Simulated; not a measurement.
The same path of CH3BCl2 + H2S (10 atoms, charge 0, multiplicity 1) was run twice with different band settings. Lost on the way: B1–Cl2, S8–H10. Made: B1–S8, Cl2–H10.

All numbers below come from an electronic-structure code, RKS PBE0-D4/def2-SVP.

Relaxed end points:

```xyz
10
Properties=species:S:1:pos:R:3
B 0.052 -0.317 0.024
Cl 0.080 -0.796 1.723
C 1.369 -0.077 -0.768
H 1.723 -1.061 -1.127
H 1.217 0.559 -1.651
H 2.164 0.344 -0.137
Cl -1.512 -0.378 -0.792
S -0.264 2.775 0.747
H -1.545 2.502 0.426
H -0.410 2.268 1.989
```

```xyz
10
Properties=species:S:1:pos:R:3
B -0.105 0.790 -0.594
Cl 0.131 -0.472 2.773
C 1.299 0.157 -0.829
H 1.390 -0.711 -0.151
H 1.399 -0.229 -1.855
H 2.133 0.839 -0.612
Cl -1.565 0.013 -1.199
S -0.238 2.328 0.351
H -1.585 2.427 0.365
H 0.015 0.677 2.186
```

Common settings: movable images 9; climbing image yes; spring 5.0 eV/Å²; optimiser quadratic models (default); start path through a guess of the saddle point; iteration limit 60; end points relaxed.

| run | force threshold |
| --- | --- |
| 1 | 0.05 eV/Å |
| 2 | 0.2 eV/Å |

Question: What does each run give, and how far can it be trusted?

Answer: Run 1: converged after 13 iterations, highest image 0.749 eV above the first end. A vibrational analysis at the climbing image gives one clearly imaginary mode, 691i cm⁻¹: a first-order saddle point.
Run 2: converged after 11 iterations, highest image 0.749 eV above the first end. The threshold of 0.2 eV/Å is loose, so the images may lie well off the minimum-energy path. Another band between the same ends (9 images) ends at a top of the same energy, where a vibrational analysis finds 1 clearly imaginary mode.
The orbitals stay closed-shell, which can raise the energy where a bond breaks towards radicals; this wasn't checked here.

Wall-clock times: PBE0-D4/def2-SVP relaxation (2 runs, 10 atoms), 30 to 68 s each; PBE0-D4/def2-SVP vibrational analysis, 1.9 min; PBE0-D4/def2-SVP path search (2 runs, 10 atoms), 5.1 to 6 min each. They ran on 2 threads of Arm Neoverse V1. Launch command: `dft run input.yaml --threads 2 --pin off --max-ram 3072MiB --backend cpu --events-out ev --progress --plain --runs-dir out`. This isn't a like-for-like benchmark. The hosts were shared, and the program was a development build.
